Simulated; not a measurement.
# Abstraction of Br: CH2BrF + CHBrI → CH2F + CHBr2I

Species: CH2BrF (bromofluoromethane) `FCBr`, singlet; CHBrI `Br[CH]I`, doublet; CH2F `[CH2]F`, doublet; CHBr2I (dibromoiodomethane) `BrC(Br)I`, singlet. A radical takes Br: the energy is the difference in strength between two C–Br bonds in different surroundings.

Shapes, held fixed at every level: PBE0-D4/def2-TZVP. Programs: an electronic-structure code. The zero-point and thermal change to 298 K, harmonic and unscaled (PBE0-D4/def2-TZVP), is -4.0 kJ/mol.

| level | kind | ΔH(298 K) (kJ/mol) | less CCSD(T)/def2-TZVPP | core time (sum over the molecules) |
| --- | --- | --- | --- | --- |
| r2SCAN-D4/def2-TZVPP | meta-GGA | +49.5 | +6.1 | 30 s |
| B3LYP-D4/def2-TZVPP | global hybrid | +45.5 | +2.1 | 26 s |
| BHLYP-D4/def2-TZVPP | global hybrid | +44.2 | +0.8 | 20 s |
| PBE0-D4/def2-TZVPP | global hybrid | +47.6 | +4.2 | 19 s |
| B2PLYP/def2-TZVPP | double hybrid | +46.1 | +2.7 | 33 s |
| MP2/def2-TZVPP | perturbation theory | +27.2 | -16.2 | – |
| CCSD/def2-SVP | coupled cluster or CI | +43.4 | 0.0 | – |
| CCSD(T)/def2-TZVPP | coupled cluster or CI | +43.4 | 0.0 | 4.9 min |

The highest level, CCSD(T)/def2-TZVPP, gives ΔH(298 K) = +43.4 kJ/mol; the levels span +27.2 to +49.5. The column of differences is taken from that level and isn't an error. No measured value is set beside it here. Open shells run unrestricted unless RO is named. For atoms past krypton def2 sets carry core potentials with scalar relativity. Relativity is left out for Br unless named. Correlated rows may include outer-core shells of Br, I, which these sets cover unevenly. Core time is wall time times threads, on shared x86 and Arm servers, and rough.

Time and hardware: 32 timed runs behind this (inputs of 4 to 5 atoms) took 0.6 to 51 s of wall time each (median 2 s), on 2 to 4 threads of Arm Neoverse V2 or Intel Xeon 6975P-C (where recorded). For example: BHLYP-D4/def2-TZVPP single point (4 runs), 0.75 to 2.8 s each; PBE0-D4/def2-TZVP vibrational analysis (4 runs), 8 to 51 s each. Each time covers all that its run computed. Some hosts were shared, so the times are rough. The program was a development build.
